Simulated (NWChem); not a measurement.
System: C$_{3}$H$_{12}$InN; SMILES of its parts N.[CH3][In]([CH3])[CH3]

```xyz
17

In    -0.0073     0.0003    -0.1747
C      1.0260    -1.9119    -0.4366
H      2.0174    -1.9068     0.0441
H      1.1838    -2.1165    -1.5076
H      0.4437    -2.7514    -0.0245
C      1.1196     1.8558    -0.4558
H      2.1568     1.7627    -0.0965
H      0.6453     2.7025     0.0657
H      1.1651     2.1157    -1.5255
C     -2.1894     0.0529    -0.3430
H     -2.4918    -0.0120    -1.4004
H     -2.6086     0.9880     0.0611
H     -2.6578    -0.7943     0.1830
N      0.0700     0.0092     2.2609
H     -0.5633     0.7057     2.6518
H      1.0063     0.2218     2.6033
H     -0.1972    -0.8963     2.6454
```
Atoms are numbered in this order, from 1.

Program: NWChem. Structure relaxed at the PBE0/def2-SVP level. Not confirmed as a minimum by frequencies. def2 effective core potentials on In; no spin-orbit coupling. Field at 589 nm.

Q: Predict the results for B3LYP/def2-SVP (core potentials). Quantities: isotropic polarisability (bohr³); anisotropy (bohr³).

A: The isotropic polarisability (bohr³) comes out as 80.0 and the anisotropy (bohr³) comes out as 14.7.
